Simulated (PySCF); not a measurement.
# [Tl(NC)2]− at several levels of theory

Computed with PySCF 2.14.0 (density fitting, no spin-orbit coupling) at the geometry relaxed with r2SCAN:

```xyz
5
[Tl(NC)2]− (singlet)
Tl    0.0000    0.0000   -0.6784
N     1.7978    0.0000    0.9209
C     2.9229    0.0000    1.2862
N    -1.7978    0.0000    0.9209
C    -2.9229    0.0000    1.2862
```

```csv
level,basis,state,HOMO (eV),gap (eV),charge on Tl1 (e),dipole about the centre of mass (D),largest force component (eV/Å)
r2SCAN,"Tl def2-SVP with ECP60, N def2-SVP, C def2-SVP",singlet,-1.89,3.65,0.32,8.32,0.01
M06-L,the same,singlet,-1.69,3.63,0.37,8.49,0.26
r2SCAN,"Tl def2-TZVP with ECP60, N def2-TZVP, C def2-TZVP",singlet,-2.17,3.81,0.41,8.59,0.87
r2SCAN,"Tl x2c-SVPall, N x2c-SVPall, C x2c-SVPall",singlet,-1.87,3.68,0.36,8.40,0.42
```

Charges are Mulliken's, which hang on the basis. The relaxation used the grid (50, 194), these runs (75, 302) or, all-electron (x2c bases, spin-free X2C Hamiltonian), (99, 590).

**Question.** A further run in the first row's basis gives HOMO (eV) -2.65, gap (eV) 4.60, charge on Tl1 (e) 0.28, dipole about the centre of mass (D) 8.28, largest force component (eV/Å) 0.44. Which level was it?
A. B3LYP
B. PBE0
C. revPBE

**Answer.** A. The others give HOMO -2.88 eV (PBE0); -1.46 eV (revPBE).

In the first row's basis the gap widens with exact exchange: 3.1 to 3.7 eV for revPBE, M06-L, r2SCAN (none); 4.6 to 5.1 eV for B3LYP, PBE0 (a fixed share).

No frequency check is given that shows the relaxed geometry to be a minimum.

Time and hardware: 7 timed runs behind this (inputs of 5 atoms) took 2.2 to 24 s of wall time each (median 3.8 s), on 2 threads of Arm Neoverse V1. The hosts were shared with other jobs.
